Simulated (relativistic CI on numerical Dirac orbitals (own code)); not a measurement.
Calculated at this level of theory: Dirac-Coulomb-Breit CI, KLI orbitals optimised for each configuration, model QED (radiative potential, 1s self-energy scaled to tabulated hydrogen-like ionisation energies), unscaled Slater integrals (own radial code, finite nucleus).

Configurations in the expansion (outside the closed core [Ar]): 3d10 4s, 3d10 4p, 3d10 4d, 3d10 4f, 3d10 5s, 3d10 5p, 3d10 5d, 3d10 5f, 3d10 5g, 3d9 4p2, 3d9 4s2, 3d8 4s 4p2, 3d10 6s, 3d9 4p 4d, 3d10 6p, 3d10 6d, 3d9 4s 4p, 3d9 4p 4f, 3d8 4s 4d2, 3d10 6f, 3d9 4d2, 3d8 4s 4f2, 3d9 4d 4f, 3d10 7s, 3d9 4s 4d, 3d9 4f2, 3d9 4s 4f, 3d10 8s, 3d8 4s2 4p, 3d9 4s 5s, 3d8 4s2 4d, 3d9 4s 5p, 3d8 4s2 4f, 3d8 4s 4p 4d, 3d9 4s 5d, 3d9 4s 5f. Levels of other configurations are missing.

At this charge energies of transitions that change n are usually good to better than 1 %, and those within a shell (Δn = 0) to a few per cent.

Outline of the computed level scheme of Fm LXXII. Lowest level of each configuration: 3d10 4s 2S_1/2 at 0.00 eV; 3d10 4p 2P°_1/2 at 173.30 eV; 3d10 4d 2D_3/2 at 924.80 eV; 3d10 4f 2F°_5/2 at 1274.61 eV; 3d10 5s 2S_1/2 at 2332.49 eV; 3d10 5p 2P°_1/2 at 2416.50 eV; 3d10 5d 2D_3/2 at 2776.82 eV; 3d10 5f 2F°_5/2 at 2938.40 eV; 3d10 5g 2G_7/2 at 3017.45 eV.

Some strong electric-dipole decays among the lowest 16 levels: 3d10 5g 2G_9/2 → 3d10 4f 2F°_7/2 (1.2e+14 s⁻¹); 3d10 5g 2G_7/2 → 3d10 4f 2F°_5/2 (1.2e+14 s⁻¹); 3d10 5f 2F°_7/2 → 3d10 4d 2D_5/2 (7.1e+13 s⁻¹); 3d10 5f 2F°_5/2 → 3d10 4d 2D_3/2 (6.6e+13 s⁻¹); 3d10 5s 2S_1/2 → 3d10 4p 2P°_3/2 (4.7e+13 s⁻¹); 3d10 5d 2D_5/2 → 3d10 4p 2P°_3/2 (3.6e+13 s⁻¹); 3d10 5p 2P°_1/2 → 3d10 4s 2S_1/2 (3.1e+13 s⁻¹); 3d10 5p 2P°_1/2 → 3d10 4d 2D_3/2 (2.5e+13 s⁻¹).

LS names give the leading component of a level, which can be under half, so a name can repeat, a term be missing and a line seem to break the LS rules.

Run time: the run behind this took 3.9 s on one thread (processor not recorded).
